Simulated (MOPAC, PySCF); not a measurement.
C$_{8}$H$_{7}$FSSi, SMILES `c1csc2cc(F)cc(c21)[SiH3]`, neutral singlet in the gas phase. 

Cartesian coordinates (Å):
SMILES: Fc1cc([SiH3])c2ccsc2c1
```xyz
18

F     -3.4577    -1.3503     0.1912
C     -2.1554    -1.0130     0.1268
C     -1.8171     0.3541     0.0535
C     -0.4746     0.7567    -0.0154
Si    -0.0359     2.5902    -0.1131
C      0.5353    -0.2501    -0.0093
C      1.9692    -0.1078    -0.0702
C      2.6275    -1.3115    -0.0420
S      1.5480    -2.6811     0.0596
C      0.1511    -1.6263     0.0661
C     -1.1955    -2.0239     0.1350
H     -2.6377     1.0872     0.0523
H      0.8238     2.9998     1.0534
H      0.7315     2.8925    -1.3731
H     -1.3085     3.3897    -0.1000
H      2.4894     0.8583    -0.1326
H      3.7100    -1.4876    -0.0754
H     -1.5034    -3.0770     0.1932
```
Charge 0, multiplicity 1.

All levels are single points at this geometry (PBE-D3(BJ)/def2-SVP); Pople sets use spherical d functions. Orbital energies aren't observables, and empty levels follow the basis.

B3LYP/LANL2DZ in PySCF gives gap (eV) = 4.98.

Question: Estimate the gap (eV) from each of these levels: PBE-D3(BJ)/def2-TZVP in PySCF; B3LYP/3-21G in PySCF; BP86/6-31G* in PySCF; HF/3-21G in PySCF; AM1 in MOPAC.

Answer: 
```tsv
level	gap (eV)
PBE-D3(BJ)/def2-TZVP in PySCF	3.44
B3LYP/3-21G in PySCF	5.04
BP86/6-31G* in PySCF	3.52
HF/3-21G in PySCF	10.71
AM1 in MOPAC	8.14
```
